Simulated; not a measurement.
Results of a calculation; reference values are marked as such.
Species: the seaborgium ion Sg2+. Configuration: [Rn] 5f13 6d2 7s2 7p1 (not the ground configuration). Code: a radial shooting solver on a logarithmic mesh with Libxc functionals. Model: scalar-relativistic Kohn-Sham, LDA (Slater exchange, Perdew-Wang correlation), spin-polarised, spherical densities, finite nucleus; open shells are filled with parallel spins first (spin-orbit coupling, left out, can overturn this in heavy ions); Fermi nuclear charge, rms radius 5.97 fm (estimated from 0.836 A^(1/3) + 0.57 fm).

Unscreened Slater integrals over Kohn-Sham orbitals (eV). They are taken over the spin-up orbitals.

integral     value
F0(7p,7p)   7.4788
F2(7p,7p)   4.1528
F0(7p,7s)   8.3234
G1(7p,7s)   4.5423
F0(7p,6d)   8.8511
F2(7p,6d)   3.4598
G1(7p,6d)   1.7689
G3(7p,6d)   1.4240
F0(7p,5f)   9.6597
F2(7p,5f)   1.6003
G2(7p,5f)  0.39983
G4(7p,5f)  0.36302
F0(7s,7s)   9.7975
F0(7s,6d)   10.895
G2(7s,6d)   3.8912
F0(7s,5f)   12.390
G3(7s,5f)  0.64071
F0(6d,6d)   13.000
F2(6d,6d)   6.9843
F4(6d,6d)   4.6918
F0(6d,5f)   16.135
F2(6d,5f)   4.9476
F4(6d,5f)   2.5071
G1(6d,5f)   1.9548
G3(6d,5f)   1.6723
G5(6d,5f)   1.3239
F0(5f,5f)   29.176
F2(5f,5f)   14.753
F4(5f,5f)   9.7673
F6(5f,5f)   7.2280

Derived for the open shells (J is the average intra-shell exchange parameter used in DFT+U). 5f: F4/F2 = 0.662, F6/F2 = 0.490, J = (286 F2 + 195 F4 + 250 F6)/6435 = 1.232 eV. 6d: Racah B = F2/49 - 5 F4/441 = 0.08934 eV, C = 35 F4/441 = 0.3724 eV, C/B = 4.17, F4/F2 = 0.672, J = (F2 + F4)/14 = 0.8340 eV. 7p: J = F2/5 = 0.8306 eV.

The run behind this took 0.47 s (wall time) on one thread (processor not recorded).
